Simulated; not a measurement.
The structure below was handed to an optimiser as a first guess. Al2(mu-OH)2F4 (intended: bonds 4 Al–F, 4 Al–O, 2 H–O), every atom displaced at random, sigma 0.10 A; pre-relaxed with GFN2-xTB. The geometry shown is the pre-relaxed one.

```xyz
10

Al    -0.2198     0.9705    -0.8824
Al     0.2196    -0.9708     0.8821
O     -1.1404     0.1245     0.4206
H     -2.0321     0.2227     0.7514
F      0.1093     2.5132    -0.4459
F     -0.8062     0.5681    -2.3566
O      1.1406    -0.1245    -0.4205
H      2.0330    -0.2214    -0.7498
F      0.8060    -0.5693     2.3566
F     -0.1099    -2.5132     0.4445
```
Charge 0, spin multiplicity 1.

### Question
What does the optimisation end at, by PBE0/def2-SVP, restricted?

### Answer
After 5 energy evaluations the energy has fallen by 3.72 kcal/mol and the intended bonds are there. The end point (D2h): first-order saddle, 82i cm⁻¹. The lowest imaginary mode moves mainly H4, H8. The symmetry of the start probably held the run here.
Followed downhill from there, the structure relaxes by a further 0.02 kcal/mol and now the bonds are those of the previous point (now against before: another conformation, F–Al–O–H torsions 50/87° against 68/69°). The end point (C2h): minimum.

Final geometry:
```xyz
10

Al    -0.2302     1.0183    -0.9257
Al     0.2303    -1.0183     0.9257
O     -1.1091     0.1275     0.4162
H     -1.9068     0.3777     0.8898
F      0.0420     2.6060    -0.5365
F     -0.7849     0.6795    -2.4501
O      1.1092    -0.1275    -0.4161
H      1.9067    -0.3778    -0.8899
F      0.7850    -0.6796     2.4501
F     -0.0419    -2.6060     0.5364
```

Bonds are judged by distance (1.2 times the sum of covalent radii, 1.32 for bridging hydrogen, 1.5 where pieces are held stiffly; atoms across a flat four-ring of two O, N, S or halogen bridges, and doubly bridged s-block atoms, are not joined).
